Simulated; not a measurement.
`C[Si](C)(N)Cl` + H₂O → `C[Si](N)(O)Cl` + CH₄  (formal hydrolysis of the Si–C bond)

Gas-phase electronic energies from the program, PBE0-D4/def2-TZVP geometries. CBS: MP2 limit from def2 TZ/QZ plus the TZ coupled-cluster correction, frozen cores. This one scheme is used for every species. DFT in def2-TZVPP. One conformer a species, not always the lowest.

CCSD(T)/CBS gives -1.12 eV.

Q: Another level gave -1.21 eV. Which?
A. BHLYP/def2-TZVPP
B. RPA@PBE/def2-TZVPP
C. B2PLYP/def2-TZVPP
D. BLYP-D4/def2-TZVPP

A: C. B2PLYP -1.21, RPA@PBE/def2-TZVPP -1.12, BLYP-D4 -1.16, BHLYP -1.27 eV.

Q: What do rigid-rotor, harmonic-oscillator terms from PBE0-D4/def2-TZVP frequencies (298.15 K, 1 bar) make of the CCSD(T)/CBS value? (An estimate is asked.)

A: Computed: ΔZPE = +0.02 eV, ΔH = -1.11 eV, ΔS = -11 J/(mol·K), ΔG = -1.08 eV.

Largest T1 diagnostic among the species: 0.010.

The D4 term adds +0.04 eV with B3LYP and +0.03 eV with PBE0; it sums over pairs of atoms, weighted by their polarisabilities, and B3LYP, whose exchange is more repulsive, gets the larger term. From BLYP to BHLYP (50 % exact exchange), in def2-TZVPP and without D4, ΔE moves by −0.05 eV.

B3LYP here is the variant with VWN-RPA as its local correlation; programs differ in this.

CCSD(T)/CBS has its own doubt, a few kJ/mol and more with outer-core shells, so smaller differences from it don't rank the levels.

Wall-clock times of runs on species here (3 to 13 atoms): BLYP-D4/def2-TZVPP single point (4 runs), 0.2 to 2.9 s each; PBE0-D4/def2-TZVPP single point (4 runs), 0.2 to 4.5 s each; PBE0-D4/def2-TZVP vibrational analysis (4 runs), 0.8 s to 4.1 min each; CCSD(T)/def2-TZVPP single point (4 runs), 0.3 s to 5.5 min each. They ran on 2 to 4 threads of Arm Neoverse V1 (where recorded). Some hosts were shared with other jobs. The program was a development build.
